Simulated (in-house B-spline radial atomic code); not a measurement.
Cf+ is squeezed into an impenetrable sphere of radius R (the orbitals vanish at R). Computed with an all-electron radial atomic-structure program (B-spline basis): Dirac-Kohn-Sham LDA VWN5, spherical fractional occupations, Fermi nucleus of rms radius 5.84348 fm.

Energies in eV above the free ion in [Rn] 5f10 7s1:

| R (bohr) | highest level (eV) | [Rn] 5f10 7s1 | [Rn] 5f10 6d1 | [Xe] 4f14 5d10 5f10 6s2 6p5 6d1 7s1 |
| --- | --- | --- | --- | --- |
| 7.53 | -9.44 | 0.1203 | 3.053 | 26.42 |
| 5.91 | -8.4 | 0.8991 | 3.565 | 27.38 |
| 5.49 | -7.7 | 1.51 | 3.933 | 28.13 |
| 4.15 | -0.943 | 8.885 | 8.467 | 37.02 |
| 3.79 | 3.83 | 15.26 | 12.65 | 44.43 |
| 2.97 | 30.8 | 62.42 | 46.84 | 96.91 |
| 2.76 | 45.5 | 93.98 | 71.21 | 131.2 |
| 2.06 | 164 | 440.4 | 361.1 | 497.2 |
| 1.8 | 274 | 857.4 | 728.7 | 930.1 |
| 1.27 | 904 | 4311 | 3918 | 4444 |

Task: Does [Rn] 5f10 6d1 fall below [Rn] 5f10 7s1 under compression?

Result: Yes, between R = 5.49 and 4.15 bohr the order changes (near 4.35 bohr by linear interpolation).

Task: Does [Xe] 4f14 5d10 5f10 6s2 6p5 6d1 7s1 fall below [Rn] 5f10 7s1 under compression?

Result: No, it stays above over the whole range.

The highest level is first positive in the row R = 3.79 bohr, pushed up by confinement above the zero of the free ion's potential. Each configuration is held fixed and needn't be the lowest in the sphere.

Run times: 31 timed runs behind this took 1.4 to 3.2 s of wall time each (median 1.7 s), on one thread (processor not recorded).
